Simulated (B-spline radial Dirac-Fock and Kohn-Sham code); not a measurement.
**Radiative decay of the M4 hole in Cf³⁺**

System: the Cf³⁺ ion in the configuration [Rn] 5f9.

Input file task.json (cfg lists n, l and occupation; rrms is the nuclear radius in fm):

```json
{"items": [{
  "Z": 98,
  "q": 3,
  "cfg": [[1, 0, 2], [2, 0, 2], [2, 1, 6], [3, 0, 2], [3, 1, 6], [3, 2, 10], [4, 0, 2], [4, 1, 6], [4, 2, 10], [4, 3, 14], [5, 0, 2], [5, 1, 6], [5, 2, 10], [5, 3, 9], [6, 0, 2], [6, 1, 6]],
  "A": 251,
  "rrms": 5.8435,
  "do": ["binding", "quiet", "decay"],
  "holes": ["K", "L1", "L2", "L3", "M1", "M2", "M3", "M4", "M5", "N1", "N2", "N3", "N4", "N5", "N6", "N7"]
}]}
```

Command: `python xray_run.py task.json out`

Model: independent-particle rates on relativistic LDA orbitals of the hole state (multipoles up to L = 3, Coulomb Auger matrix elements, transition energies from Dirac-Fock). Program: a radial B-spline solver.

```
 line  multipole  energy (eV)  rate (s⁻¹)  share (%)
M4-N2         E1       2856.1    1.65e+13       3.91
M4-N3         E1       3189.2    1.32e+12      0.312
M4-N6         E1       3947.9    3.72e+14       88.2
M4-O2         E1       4144.0    4.02e+12      0.952
M4-O3         E1       4227.2    3.24e+11     0.0767
M4-P2         E1       4455.3    7.18e+11      0.170
M4-O6         E1       4484.6    2.69e+13       6.37
```

The listed lines hold 100.0 % of the radiative rate. The radiative width is 0.278 eV in the length form and 0.280 eV in the velocity form; the two differ because the transition energies are not eigenvalue differences of the potential that gave the orbitals.

Values without a named source are computed, but for edge energies of neutral atoms, which are taken from tables.
